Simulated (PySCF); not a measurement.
Al(Me)(OH)(PH2) (CH₆AlOP), SMILES [OH][Al]([PH2])[CH3].

Geometry optimised at B3LYP-D3(BJ)/def2-SVP. The structure was generated by enumeration; whether it is a known compound was not checked. The values are those of a single conformer.

Two levels are set side by side: TDA-PBE/def2-SVPD (PySCF) and TDA-CAM-B3LYP/def2-SVPD (PySCF). Vertical, same geometry. The lowest singlet is HOMO→LUMO+1 78 %, HOMO→LUMO 21 % with PBE and HOMO→LUMO+1 68 %, HOMO→LUMO 25 % with the other functional; states are paired by order. Differences are taken from unrounded values.

```csv
quantity,TDA-CAM-B3LYP
lowest singlet excitation (eV),5.61
lowest triplet excitation (TDA) (eV),4.92
first bright state (f over 0.05) (eV),5.74
its oscillator strength,0.12
```

What does TDA-PBE give, and how far is it from TDA-CAM-B3LYP? (The exact figures need the calculation; the answer reports its results.)


```json
[
 {"quantity": "lowest singlet excitation (eV)", "TDA-PBE": "4.95", "TDA-PBE minus TDA-CAM-B3LYP": "-0.66"},
 {"quantity": "lowest triplet excitation (TDA) (eV)", "TDA-PBE": "4.39", "TDA-PBE minus TDA-CAM-B3LYP": "-0.53"},
 {"quantity": "first bright state (f over 0.05) (eV)", "TDA-PBE": "5.15", "TDA-PBE minus TDA-CAM-B3LYP": "-0.59"},
 {"quantity": "its oscillator strength", "TDA-PBE": "0.10", "TDA-PBE minus TDA-CAM-B3LYP": "-0.03"}
]
```

Functionals without exact exchange tend to place singlet excitations lower, as here. Differences between two approximate levels are no errors against the true value.

Rough cost on one machine, each run with all the roots and properties that it gave: TDA-CAM-B3LYP against TDA-PBE about 3 times.
